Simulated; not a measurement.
Results of a calculation; reference values are marked as such.
The polonium ion Po12+, 72 electrons, occupied as [Xe] 4f14 5d4 (the NIST ground configuration).

Level of theory: non-relativistic Kohn-Sham, PBE, spin-polarised, spherical densities, point nucleus; open shells are filled with parallel spins first (spin-orbit coupling, left out, can overturn this in heavy ions); relativity is left out, which matters for an element this heavy (a radial shooting solver on a logarithmic mesh with Libxc functionals).

Energy parts (eV):
part                       energy
total                  -561566.78
kinetic                 561451.77
electron-nucleus      -1320232.42
Hartree                 207262.01
exchange-correlation    -10048.15

Orbitals (lengths in bohr, moments of r in powers of bohr; <r^-3> diverges for s and p1/2; r(max) is where P^2 peaks):
1s up: occ. 1; eigenvalue (eV) -83291.08; <1/r> 83.45; r(max) 0.01196; <r^4> 4.734e-07
1s down: occ. 1; eigenvalue (eV) -83291.07; <1/r> 83.45; r(max) 0.01196; <r^4> 4.734e-07
2s up: occ. 1; eigenvalue (eV) -14297.79; <1/r> 19.70; r(max) 0.06487; <r^4> 0.00007531
2s down: occ. 1; eigenvalue (eV) -14297.03; <1/r> 19.70; r(max) 0.06487; <r^4> 0.00007531
2p up: occ. 3; eigenvalue (eV) -13790.43; <r^-3> 21150; <1/r> 19.74; r(max) 0.05027; <r^4> 0.00004696
2p down: occ. 3; eigenvalue (eV) -13789.85; <r^-3> 21150; <1/r> 19.74; r(max) 0.05027; <r^4> 0.00004696
3s up: occ. 1; eigenvalue (eV) -3608.936; <1/r> 7.685; r(max) 0.1765; <r^4> 0.002502
3s down: occ. 1; eigenvalue (eV) -3608.612; <1/r> 7.685; r(max) 0.1765; <r^4> 0.002502
3p up: occ. 3; eigenvalue (eV) -3366.221; <r^-3> 4683; <1/r> 7.644; r(max) 0.1657; <r^4> 0.002194
3p down: occ. 3; eigenvalue (eV) -3365.898; <r^-3> 4683; <1/r> 7.644; r(max) 0.1657; <r^4> 0.002194
3d up: occ. 5; eigenvalue (eV) -2913.469; <r^-3> 842.1; <1/r> 7.584; r(max) 0.1297; <r^4> 0.001434
3d down: occ. 5; eigenvalue (eV) -2912.954; <r^-3> 842.0; <1/r> 7.584; r(max) 0.1297; <r^4> 0.001434
4s up: occ. 1; eigenvalue (eV) -983.6573; <1/r> 3.411; r(max) 0.3898; <r^4> 0.05230
4s down: occ. 1; eigenvalue (eV) -983.1095; <1/r> 3.410; r(max) 0.3899; <r^4> 0.05219
4p up: occ. 3; eigenvalue (eV) -875.8704; <r^-3> 1148; <1/r> 3.328; r(max) 0.3877; <r^4> 0.05519
4p down: occ. 3; eigenvalue (eV) -875.2722; <r^-3> 1148; <1/r> 3.328; r(max) 0.3878; <r^4> 0.05504
4d up: occ. 5; eigenvalue (eV) -676.4648; <r^-3> 185.8; <1/r> 3.161; r(max) 0.3776; <r^4> 0.06142
4d down: occ. 5; eigenvalue (eV) -675.7268; <r^-3> 185.8; <1/r> 3.162; r(max) 0.3777; <r^4> 0.06111
4f up: occ. 7; eigenvalue (eV) -404.5428; <r^-3> 44.04; <1/r> 2.875; r(max) 0.3294; <r^4> 0.07771
4f down: occ. 7; eigenvalue (eV) -403.6819; <r^-3> 44.15; <1/r> 2.879; r(max) 0.3294; <r^4> 0.07646
5s up: occ. 1; eigenvalue (eV) -334.8293; <1/r> 1.547; r(max) 0.8245; <r^4> 0.9664
5s down: occ. 1; eigenvalue (eV) -330.2750; <1/r> 1.554; r(max) 0.8215; <r^4> 0.9614
5p up: occ. 3; eigenvalue (eV) -295.2742; <r^-3> 258.7; <1/r> 1.466; r(max) 0.8561; <r^4> 1.178
5p down: occ. 3; eigenvalue (eV) -290.5804; <r^-3> 261.6; <1/r> 1.471; r(max) 0.8530; <r^4> 1.177
5d up: occ. 4; eigenvalue (eV) -226.7978; <r^-3> 35.78; <1/r> 1.296; r(max) 0.9346; <r^4> 1.867
5d down: occ. 0; eigenvalue (eV) -222.0131; <r^-3> 35.91; <1/r> 1.296; r(max) 0.9319; <r^4> 1.894

The highest occupied level is 5d up at -226.80 eV. Spin moment in Bohr magnetons: 4. The spin density at the nucleus is -4.414 e/bohr^3 (1s -0.128, 2s -0.682, 3s -0.610, 4s 0.574, 5s -3.568). For comparison, the ionisation energy in NIST's Atomic Spectra Database is 235 eV (theoretical). In exact Kohn-Sham theory the highest level is minus the ionisation energy; the functional's error, spin-orbit coupling or QED terms that a run lacks, the filling of open shells and the uncertainty of a tabulated value can all part the two. Virial ratio -V/T = 2.00020.

Cost: the calculation behind this took 0.27 s of wall time on one thread (processor not recorded).
